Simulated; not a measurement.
Program: an electronic-structure code.

Input:

```yaml
crystal:
  periodic: [false, false, false]
  atoms:
    - { symbol: Ge, position_ang: [0.23127, -0.014604, 0.111409] }
    - { symbol: O, position_ang: [0.619076, -0.103317, 1.851442] }
    - { symbol: H, position_ang: [-0.136728, 0.108307, 2.415827] }
    - { symbol: H, position_ang: [1.581937, -0.286078, -0.570931] }
    - { symbol: H, position_ang: [-0.44851, 1.313315, -0.260371] }
    - { symbol: O, position_ang: [-0.991203, -1.24195, -0.318687] }
    - { symbol: H, position_ang: [-0.674642, -2.146573, -0.192488] }
basis:
  gaussian: { orbitals: def2-SVP }
hamiltonian:
  xc: b3lyp
  dispersion: d4
neb:
  order_check: false
  images: 7
  f_tol: 0.05
  max_iterations: 8
  max_displacement: 0.5
  optimiser: fire
  final_atoms:
    - { symbol: Ge, position_ang: [0.09917131, 0.12737901, -0.79753988] }
    - { symbol: O, position_ang: [0.94685714, 0.1151105, 1.34899041] }
    - { symbol: H, position_ang: [0.48282566, -0.75170578, 1.38128302] }
    - { symbol: H, position_ang: [1.88817553, -0.11193258, 1.30619681] }
    - { symbol: H, position_ang: [-1.13037522, 1.06017821, -0.30845902] }
    - { symbol: O, position_ang: [-0.59764504, -1.45487515, -0.10222351] }
    - { symbol: H, position_ang: [-1.50780938, -1.35505422, 0.20795317] }
  initial_path:
    images:
      - { positions_ang: [[0.23127, -0.014604, 0.111409], [0.619076, -0.103317, 1.851442], [-0.136728, 0.108307, 2.415827], [1.581937, -0.286078, -0.570931], [-0.44851, 1.313315, -0.260371], [-0.991203, -1.24195, -0.318687], [-0.674642, -2.146573, -0.192488]] }
      - { positions_ang: [[0.17498693, -0.00944331, 0.08467119], [0.73699705, -0.07992985, 1.80079707], [-0.0583659, 0.00568184, 2.30285789], [1.61334397, -0.21149449, -0.3246608], [-0.51701213, 1.30327456, -0.32226595], [-0.94478589, -1.29027553, -0.39448929], [-0.82396404, -2.08871321, -0.11070911]] }
      - { positions_ang: [[0.11870386, -0.00428262, 0.05793337], [0.85491811, -0.05654271, 1.75015214], [0.0199962, -0.09694332, 2.18988879], [1.64475095, -0.13691098, -0.0783906], [-0.58551425, 1.29323411, -0.3841609], [-0.89836879, -1.33860106, -0.47029157], [-0.97328608, -2.03085342, -0.02893022]] }
      - { positions_ang: [[0.0624208, 0.00087807, 0.03119556], [0.97283916, -0.03315556, 1.69950721], [0.09835829, -0.19956848, 2.07691968], [1.67615792, -0.06232747, 0.1678796], [-0.65401638, 1.28319367, -0.44605585], [-0.85195168, -1.38692659, -0.54609386], [-1.12260812, -1.97299364, 0.05284866]] }
      - { positions_ang: [[0.00613773, 0.00603876, 0.00445774], [1.09076022, -0.00976841, 1.64886228], [0.17672039, -0.30219365, 1.96395057], [1.7075649, 0.01225605, 0.41414979], [-0.7225185, 1.27315323, -0.5079508], [-0.80553458, -1.43525212, -0.62189615], [-1.27193015, -1.91513385, 0.13462755]] }
      - { positions_ang: [[0.02939612, 0.03637382, -0.19604166], [1.05478445, 0.02145131, 1.57389431], [0.25324671, -0.41457168, 1.81828368], [1.75271756, -0.01879111, 0.63716155], [-0.82448268, 1.21990947, -0.45807785], [-0.75356219, -1.44015788, -0.49197799], [-1.33089996, -1.77511394, 0.15295896]] }
      - { positions_ang: [[0.05265452, 0.06670889, -0.39654107], [1.01880868, 0.05267104, 1.49892634], [0.32977302, -0.52694971, 1.67261679], [1.79787022, -0.04983826, 0.8601733], [-0.92644686, 1.16666572, -0.40820491], [-0.70158981, -1.44506363, -0.36205983], [-1.38986977, -1.63509403, 0.17129036]] }
      - { positions_ang: [[0.07591291, 0.09704395, -0.59704047], [0.98283291, 0.08389077, 1.42395838], [0.40629934, -0.63932774, 1.52694991], [1.84302287, -0.08088542, 1.08318506], [-1.02841104, 1.11342196, -0.35833196], [-0.64961742, -1.44996939, -0.23214167], [-1.44883957, -1.49507412, 0.18962177]] }
      - { positions_ang: [[0.09917131, 0.12737901, -0.79753988], [0.94685714, 0.1151105, 1.34899041], [0.48282566, -0.75170578, 1.38128302], [1.88817553, -0.11193258, 1.30619681], [-1.13037522, 1.06017821, -0.30845902], [-0.59764504, -1.45487515, -0.10222351], [-1.50780938, -1.35505422, 0.20795317]] }
  n_images: 5
```

Run as:

```bash
$ dft run input.yaml --threads 1 --pin off --max-ram 2048MiB --backend cpu --events-out ev --progress --plain --runs-dir out
```

Q: What happens when this is run?

A: The input was rejected before any iteration.

```
Error: YAML parse error: error: line 42 column 3: unknown field `n_images`, expected one of images, spring, climbing, order_check, relax_end_points, f_tol, exx_force_gate, max_iterations, max_displacement, density_extrapolation, optimiser, initial_path, freeze_fraction, magnetization_jump, magnetization_bend, levels_near_fermi, parallel_images, constraints, final_atoms
  --> <input>:42:3
   |
40 |       - { positions_ang: [[0.07591291, 0.09704395, -0.59704047], [0…
41 |       - { positions_ang: [[0.09917131, 0.12737901, -0.79753988], [0…
42 |   n_images: 5
   |   ^ unknown field `n_images`, expected one of images, spring, climbing, order_check, relax_end_points, f_tol, exx_force_gate, max_iterations, max_displacement, density_extrapolation, optimiser, initial_path, freeze_fraction, magnetization_jump, magnetization_bend, levels_near_fermi, parallel_images, constraints, final_atoms
```

Timing: a run of the B3LYP-D4/def2-SVP path search behind this (7 atoms in its input) lasted 0.02 s of wall time on one thread of Arm Neoverse V2. The host was shared, so the time is rough. The program was a development build.
